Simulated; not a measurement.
`F/[C]([GaH2])=[CH]/[AlH2]` + `FCS` → `FC[S][GaH2]` + `F/C=[CH]/[AlH2]` at 700 K and 1 bar (ligand exchange at a Ga–C bond).

Program: an electronic-structure code. Geometries: PBE0-D4/def2-TZVP. ΔE: electronic, gas phase. CCSD(T)/CBS is the MP2 limit (def2-TZVPP, def2-QZVPP) plus CCSD(T) − MP2 in def2-TZVPP, frozen cores. Double bonds are as drawn, so ΔE can hold a change between cis and trans. For Ga outer-core shells are correlated without core-valence functions, which leaves a few kJ/mol of doubt a bond. Scalar relativity is left out up to krypton. Each species was taken in one conformer, which may not be the lowest. Close contacts that the SMILES don't draw, and that count in the energies: H···Al 1.91 Å in `F/[C]([GaH2])=[CH]/[AlH2]`.

```tsv
species	CCSD(T)/CBS energy (Eh)	H − E (kJ/mol)	S (J/(mol·K))
`F/[C]([GaH2])=[CH]/[AlH2]`	-2344.80269	219.3	482.3
`FCS`	-537.40796	146.7	333.7
`FC[S][GaH2]`	-2461.97110	185.0	434.7
`F/C=[CH]/[AlH2]`	-420.27327	187.4	400.1
```

H − E and S are ideal-gas, rigid-rotor, harmonic terms from PBE0-D4/def2-TZVP, for one conformer and one mirror image of each species. 1 Eh = 2625.50 kJ/mol, R = 8.31446 J/(mol·K).

Task: By hand: ΔE, ΔH, ΔS and ΔG.

Result: ΔE = (-2461.97110) + (-420.27327) − (-2344.80269) − (-537.40796) = -0.03372 Eh = -88.5 kJ/mol. Δ(H − E) = 185.0 + 187.4 − 219.3 − 146.7 = 6.4, so ΔH = -82.1 kJ/mol. ΔS = 434.7 + 400.1 − 482.3 − 333.7 = 18.8 J/(mol·K). ΔG = -82.1 − 700 × (18.8)/1000 = -95.3 kJ/mol.

Task: By hand: the equilibrium constant, and the temperature at which ΔG would vanish if ΔH and ΔS stayed fixed.

Result: log₁₀ K = −ΔG/(RT ln 10) = 7.1. ΔH and −TΔS have one sign here, so there is no such temperature.

ΔH outweighs TΔS. A doubt of 5 kJ/mol in ΔE shifts log₁₀ K by 0.4 here. Other conformers and mirror images would add mixing entropy, several J/(mol·K) or more a flexible species. Modes under 60 cm⁻¹, often nearly free rotors, make the harmonic entropy too high. These are equilibria of isolated gas molecules and say nothing of rates. Largest T1 diagnostic: 0.014 (customary marks: 0.02 for closed shells, 0.045 for open ones).

Wall times of runs on species here (6 to 10 atoms): PBE0-D4/def2-TZVPP single point (4 runs), 1.4 to 4.3 s each; MP2/def2-QZVPP single point (4 runs), 7 to 25 s each; PBE0-D4/def2-TZVP relaxation (4 runs), 13 to 54 s each; CCSD(T)/def2-TZVPP single point (4 runs), 14 to 79 s each; PBE0-D4/def2-TZVP vibrational analysis (4 runs), 38 s to 2.6 min each. They ran on 2 to 4 threads of various Arm Neoverse and Intel Xeon processors. The hosts were shared with other jobs. The program was a development build.
